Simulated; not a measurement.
The fermium ion Fm9+, 91 electrons, occupied as [Rn] 5f5. Calculated with a radial shooting solver on a logarithmic mesh with Libxc functionals: Dirac Kohn-Sham, relativistic LDA (MacDonald-Vosko exchange, VWN5 correlation), spin-unpolarised, spherical densities, finite nucleus; open shells fill j = l - 1/2 first; Fermi nuclear charge, rms radius 5.89 fm (estimated from 0.836 A^(1/3) + 0.57 fm).

Unscreened Slater integrals over Kohn-Sham orbitals (cm^-1). Large and small components are both included. Empty in this configuration: 5f7/2.

F0(6p3/2,6p3/2): 143090
F2(6p3/2,6p3/2): 79126
F0(6p3/2,5f5/2): 165200
F2(6p3/2,5f5/2): 69546
G2(6p3/2,5f5/2): 33673
G4(6p3/2,5f5/2): 27320
F0(6p3/2,6p1/2): 150930
G2(6p3/2,6p1/2): 76746
F0(6p3/2,6s1/2): 154660
G1(6p3/2,6s1/2): 91993
F0(6p3/2,5f7/2): 164570
F2(6p3/2,5f7/2): 70232
G2(6p3/2,5f7/2): 35124
G4(6p3/2,5f7/2): 28294
F0(5f5/2,5f5/2): 220980
F2(5f5/2,5f5/2): 113550
F4(5f5/2,5f5/2): 75813
F0(5f5/2,6p1/2): 180670
G2(5f5/2,6p1/2): 50977
F0(5f5/2,6s1/2): 188880
G3(5f5/2,6s1/2): 51330
F0(5f5/2,5f7/2): 219150
F2(5f5/2,5f7/2): 112630
F4(5f5/2,5f7/2): 75188
G2(5f5/2,5f7/2): 112410
G4(5f5/2,5f7/2): 75067
G6(5f5/2,5f7/2): 55781
F0(6p1/2,6p1/2): 161190
F0(6p1/2,6s1/2): 166170
G1(6p1/2,6s1/2): 115740
F0(6p1/2,5f7/2): 179830
G4(6p1/2,5f7/2): 40312
F0(6s1/2,6s1/2): 171840
F0(6s1/2,5f7/2): 187900
G3(6s1/2,5f7/2): 52701
F0(5f7/2,5f7/2): 217370
F2(5f7/2,5f7/2): 111790
F4(5f7/2,5f7/2): 74638
F6(5f7/2,5f7/2): 55460

Cost: the calculation behind this took 0.16 s of wall time on one thread (processor not recorded).
